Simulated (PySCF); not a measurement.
The aim was a calculation of H2Cd, singlet, geometry from GFN2-xTB (such geometries of metal compounds can be far from the true shape) (core potentials on Cd) with CAMB3LYP/def2-SVPD (PySCF).

PySCF was given this input:
```python
from pyscf import gto, scf, dft

mol = gto.Mole()
mol.atom = '''
    Cd    0.000000    0.000000    0.000000
    H     0.000000    0.000000    1.656417
    H    -0.000000   -0.000000   -1.656417
'''
mol.basis = 'def2-svpd'
mol.ecp = {'Cd': 'def2-svpd'}
mol.charge = 0
mol.spin = 0
mol.verbose = 4
mol.build()

mf = dft.RKS(mol)
mf.xc = 'camb3lyp'
mf.omega = 0
mf.kernel()
```

The log (banner, timings and long lists left out):

```
PySCF version 2.14.0

[INPUT] verbose = 4
[INPUT] num. atoms = 3
[INPUT] num. electrons = 22
[INPUT] charge = 0
[INPUT] spin (= nelec alpha-beta = 2S) = 0
[INPUT] symmetry False subgroup None
[INPUT] Mole.unit = angstrom
[INPUT] Symbol           X                Y                Z      unit          X                Y                Z       unit  Magmom
[INPUT]  1 Cd     0.000000000000   0.000000000000   0.000000000000 AA    0.000000000000   0.000000000000   0.000000000000 Bohr   0.0
[INPUT]  2 H      0.000000000000   0.000000000000   1.656417000000 AA    0.000000000000   0.000000000000   3.130174478074 Bohr   0.0
[INPUT]  3 H      0.000000000000   0.000000000000  -1.656417000000 AA    0.000000000000   0.000000000000  -3.130174478074 Bohr   0.0

nuclear repulsion = 12.9385758792985
number of shells = 20
number of NR pGTOs = 80
number of NR cGTOs = 50
basis = def2-svpd
ecp = {'Cd': 'def2-svpd'}

******** <class 'pyscf.dft.rks.RKS'> ********
method = RKS
initial guess = minao
damping factor = 0
level_shift factor = 0
DIIS = <class 'pyscf.scf.diis.CDIIS'>
diis_start_cycle = 1
diis_space = 8
diis_damp = 0
SCF conv_tol = 1e-09
SCF conv_tol_grad = None
SCF max_cycles = 50
direct_scf = True
direct_scf_tol = 1e-13
XC library pyscf.dft.libxc version 7.1.2
    S. Lehtola, C. Steigemann, M. J. T. Oliveira, and M. A. L. Marques,  SoftwareX 7, 1–5 (2018)
XC functionals = camb3lyp
    T. Yanai, D. P. Tew, and N. C. Handy,  Chem. Phys. Lett. 393, 51 (2004)
radial grids:
    Treutler-Ahlrichs [JCP 102, 346 (1995); DOI:10.1063/1.469408] (M4) radial grids

becke partition: Becke, JCP 88, 2547 (1988); DOI:10.1063/1.454033
pruning grids: <function nwchem_prune>
grids dens level: 3
symmetrized grids: False
atomic radii adjust function: <function treutler_atomic_radii_adjust>
small_rho_cutoff = 0
Set gradient conv threshold to 3.16228e-05
Initial guess from minao.
tot grids = 42008
init E= -158.917410992365
  HOMO = -0.912629564875787  LUMO = -0.569134149451613  gap/eV = 9.34699
cycle= 1 E= -173.706769130413  delta_E= -14.8  |g|= 1.49  |ddm|= 5.18
  HOMO = -0.313339328248822  LUMO = 0.0508779148603214  gap/eV = 9.91086
cycle= 2 E= -174.069349208547  delta_E= -0.363  |g|= 0.937  |ddm|= 4.59
  HOMO = -0.406480005441509  LUMO = 0.00718719707530255  gap/eV = 11.25646
cycle= 3 E= -174.225148888434  delta_E= -0.156  |g|= 0.0347  |ddm|= 0.998
  HOMO = -0.412496645096821  LUMO = 0.00110889249228378  gap/eV = 11.25478
cycle= 4 E= -174.225823898829  delta_E= -0.000675  |g|= 0.0061  |ddm|= 0.151
  HOMO = -0.413876519163098  LUMO = -2.10904932669686e-05  gap/eV = 11.26158
cycle= 5 E= -174.225847735833  delta_E= -2.38e-05  |g|= 0.000495  |ddm|= 0.0305
  HOMO = -0.413756862555897  LUMO = 3.61813505657118e-05  gap/eV = 11.25988
cycle= 6 E= -174.225847858169  delta_E= -1.22e-07  |g|= 7.01e-05  |ddm|= 0.00134
  HOMO = -0.413766608136474  LUMO = 3.30199870764776e-05  gap/eV = 11.26006
cycle= 7 E= -174.225847861241  delta_E= -3.07e-09  |g|= 6.89e-06  |ddm|= 0.000242
  HOMO = -0.413766391680503  LUMO = 3.25019454169764e-05  gap/eV = 11.26004
cycle= 8 E= -174.225847861265  delta_E= -2.36e-11  |g|= 6.84e-07  |ddm|= 2.95e-05
  HOMO = -0.413766424349483  LUMO = 3.25061460214423e-05  gap/eV = 11.26004
Extra cycle  E= -174.225847861265  delta_E= 8.53e-14  |g|= 1.84e-07  |ddm|= 1.63e-06
converged SCF energy = -174.225847861265
```

Question: Find the mistake and give the fix.

Answer: mf.omega = 0 was set on a range-separated functional. The run ends without an error, but with the wrong result: -174.22585 Eh against -168.85610 Eh for the correct input (-5.37 Eh). Mend: drop the line.
```diff
 mf.xc = 'camb3lyp'
-mf.omega = 0
 mf.kernel()
```
